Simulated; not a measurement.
The numbers below are computed, except where a source is named.
The mean radii <r> (bohr) of the occupied orbitals of an atom or ion are listed with their occupations. Level of theory: scalar-relativistic Kohn-Sham, BLYP, spin-polarised, spherical densities, finite nucleus; Fermi nuclear charge, rms radius of each element as measured or else 0.836 A^(1/3) + 0.57 fm (a radial shooting solver on a logarithmic mesh with Libxc functionals).

orbital  occ.      <r>
1s down     1  0.01280
1s up       1  0.01280
2s up       1  0.05371
2s down     1  0.05371
2p up       3  0.05065
2p down     3  0.05065
3s up       1   0.1387
3s down     1   0.1387
3p up       3   0.1439
3p down     3   0.1439
3d up       5   0.1312
3d down     5   0.1312
4s up       1   0.2989
4s down     1   0.2989
4p up       3   0.3237
4p down     3   0.3237
4d up       5   0.3351
4d down     5   0.3350
4f up       7   0.3274
4f down     7   0.3273
5s up       1   0.6132
5s down     1   0.6118
5p up       3   0.6912
5p down     3   0.6896
5d up       5   0.7993
5d down     5   0.7977
6s up       1    1.298
6s down     1    1.308
6p up       3    1.553
6p down     3    1.572
5f up       5    1.099

Name the element and its charge. Open shells, if any, are filled with parallel spins first.

Answer. Z = 96, curium, charge +5: Cm5+ in [Rn] 5f5. The 1s radius gives Z: for a bare nucleus <r> = (2 gamma + 1)/(2Z) with gamma = sqrt(1 - (Z/c)^2), 0.01264 bohr for Z = 96, and screening makes it slightly larger (0.01280 here). The occupations add up to 91, and the charge is Z minus that.

Cost: the calculation behind this needed 0.43 s (wall time) on one thread (processor not recorded).
